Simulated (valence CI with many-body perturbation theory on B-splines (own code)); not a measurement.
# Rf⁸²⁺ in three bases

Calculated by relativistic CI+MBPT: four valence electrons over a frozen Dirac-Fock core [Ar], radial functions for each j: 7 s, 7 p, 8 d, 6 f, 4 g, 1 h, with the one-electron correlation potential Σ1, the two-electron term Σ2, the three-electron term Σ3, Breit, model QED; selected CI, second order for the rest, scaled by the run's own slope (own B-spline code, finite nucleus).

The last digits are not significant, and no measured levels were compared; by estimate large intervals hold to a few tenths of a per cent, small ones and those within an open d or f shell to about a per cent. The list stops below the first excitations out of the core. Only levels of the ground parity were solved; by the run's estimate the other parity begins above the list, which can be wrong where configurations are misplaced.

The reference run has the lowest level (3d3/2^4) J=0 and an ionisation energy of 11755.1 eV. Its largest variational space holds 9916 state functions.

Levels are named by their leading jj configuration (3d3/2^4 stands for four electrons in 3d with j = 3/2), which in mixed levels can hold well under half, so a name can repeat and another be missing.

Changed runs:
A. basis 6 s, 6 p, 5 d, 5 f, 1 g
B. basis 5 s, 5 p, 4 d, 4 f

Excitation energies of the reference run in cm⁻¹, and shifts in cm⁻¹:

```
                 Level  Reference       A      B
   (3d3/2^3 3d5/2) J=1    2782470    -241   -413
   (3d3/2^3 3d5/2) J=4    2903590     +70   +356
   (3d3/2^3 3d5/2) J=2    2979620    +3.7   +551
   (3d3/2^3 3d5/2) J=3    3013690     +25   +588
Ionisation energy (eV)    11755.1  -0.075  -0.13
```

Timing: 3 timed runs behind this took 10 to 16 s of wall time each, on one thread of Arm Neoverse V2. The hosts were shared with other jobs, which can slow a run.
